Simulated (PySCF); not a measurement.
**Spin states and ions at one geometry of Pb(OCH3)4**

PySCF 2.14.0, RKS PBE0, Pb def2-SVP with ECP60, O def2-SVP, C def2-SVP, H def2-SVP; non-relativistic Hamiltonian with scalar-relativistic core potentials where named; density fitting; no spin-orbit coupling; singlets restricted, open shells unrestricted. The geometry is relaxed for charge 0, singlet, vacuum (a saddle point, kept by symmetry):

```xyz
21

Pb    0.0000    0.0000    0.0000
O     1.9337    0.8395    0.0000
C     3.1145    0.0849    0.0000
H     3.7163    0.3345   -0.8943
H     3.7163    0.3345    0.8943
H     2.9398   -1.0011    0.0000
O    -0.8395    1.9337    0.0000
C    -0.0849    3.1145    0.0000
H    -0.3345    3.7163   -0.8943
H    -0.3345    3.7163    0.8943
H     1.0011    2.9398    0.0000
O    -1.9337   -0.8395    0.0000
C    -3.1145   -0.0849    0.0000
H    -3.7163   -0.3345   -0.8943
H    -3.7163   -0.3345    0.8943
H    -2.9398    1.0011    0.0000
O     0.8395   -1.9337    0.0000
C     0.0849   -3.1145    0.0000
H     0.3345   -3.7163   -0.8943
H     0.3345   -3.7163    0.8943
H    -1.0011   -2.9398    0.0000
```

Energies count from the relaxed state; an electron taken off or put on is at rest in vacuum. Charges and spins are Mulliken's.

**Question.** Order these states by energy, lowest first.
A. charge 0, singlet, vacuum
B. charge +1, doublet, vacuum
C. charge 0, triplet, vacuum
D. charge -1, doublet, vacuum

**Answer.** D (-1.75 eV), A (0.00 eV), C (1.32 eV), B (8.48 eV).

**Question.** How do charge and spin on the first atom follow?

**Answer.** 
```
                     state  spin squared  charge on Pb1 (e)  spin on Pb1 (e)  dipole about the centre of mass (D)
 charge 0, singlet, vacuum          0.00               1.20             0.00                                 0.00
 charge 0, triplet, vacuum          2.02               1.00             0.28                                 0.00
charge +1, doublet, vacuum          0.77               1.30            -0.13                                 0.00
charge -1, doublet, vacuum          0.75               0.91             0.37                                 0.00
```

With an electron taken off (doublet) the charges change, summed by element, by Pb +0.11 e, O +0.34 e, C -0.14 e, H +0.70 e. The vertical ionisation energy is 8.48 eV, against −ε(HOMO) = 6.87 eV of the relaxed state. The level lies 1.6 eV too high, as is usual for semilocal functionals and global hybrids, which keep a self-interaction error.

With an electron put on (doublet) the charges change, summed by element, by Pb -0.29 e, O -0.18 e, C +0.17 e, H -0.70 e. The vertical electron affinity is 1.75 eV, against −ε(LUMO) = 3.47 eV of the relaxed state. The basis has no diffuse functions, which an added electron needs.

Open shells may have lower solutions than those found.

Timing: 5 timed runs behind this (inputs of 21 atoms) took 16 s to 4.6 min of wall time each (median 39 s), on 4 threads of Arm Neoverse V2. The hosts were shared with other jobs.
